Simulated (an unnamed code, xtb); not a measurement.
One start relaxed at several levels (xtb for GFN2-xTB, else the unnamed code in def2-TZVP; the unnamed code runs restricted): CH6F2Si2 (intended: SMILES C[SiH2][SiH](F)F), torsions set: C1-Si2-Si3-F4 = 180 deg, H6-C1-Si2-Si3 = 60 deg.

```xyz
11

C      0.2207     0.7306     1.5080
Si     0.3737     0.6868    -0.3514
Si    -0.5389    -1.1994    -1.1227
F     -0.4017    -1.2411    -2.8027
F      0.2678    -2.5232    -0.4597
H      0.7490    -0.1426     1.9426
H     -0.8512     0.6936     1.7914
H      0.6734     1.6670     1.8939
H      1.7943     0.7336    -0.7276
H     -0.3284     1.8426    -0.9284
H     -1.9586    -1.2476    -0.7434
```
Charge 0, spin multiplicity 1.

Bonds are judged by distance (1.2 times the sum of covalent radii, 1.32 for bridging hydrogen, 1.5 where pieces are held stiffly; atoms across a flat four-ring of two O, N, S or halogen bridges, and doubly bridged s-block atoms, are not joined).

| level | first stationary point | lowering from it (kcal/mol) | final structure | point group | C–Si bonds (Å) | F–Si bonds (Å) | Si–Si bonds (Å) | lowest mode (cm⁻¹) | rough cost (core-s, shared machine) |
|---|---|---|---|---|---|---|---|---|---|
| GFN2-xTB | very flat minimum (lowest mode 14 cm⁻¹; its symmetry is not resolved) | 0.0 | same bonds | C1 | 1.899 | 1.605 to 1.607 | 2.299 | 14 | - |
| PBE | minimum | 0.0 | same bonds | C1 | 1.887 | 1.615 to 1.617 | 2.355 | 38 | 400 |
| PBE0 | minimum | 0.0 | same bonds | C1 | (withheld) | (withheld) | (withheld) | 38 | 800 |

**Question.** Estimate the withheld PBE0 entries.

**Answer.** 
- PBE0, C–Si bonds (Å): 1.876
- PBE0, F–Si bonds (Å): 1.595 to 1.597
- PBE0, Si–Si bonds (Å): 2.345

PBE, PBE0: Another start of this set ends 0.26 kcal/mol lower at this level (same bonds; that end against this one: another conformation, C–Si–Si–F torsions 58° against 58/175°; Cs).
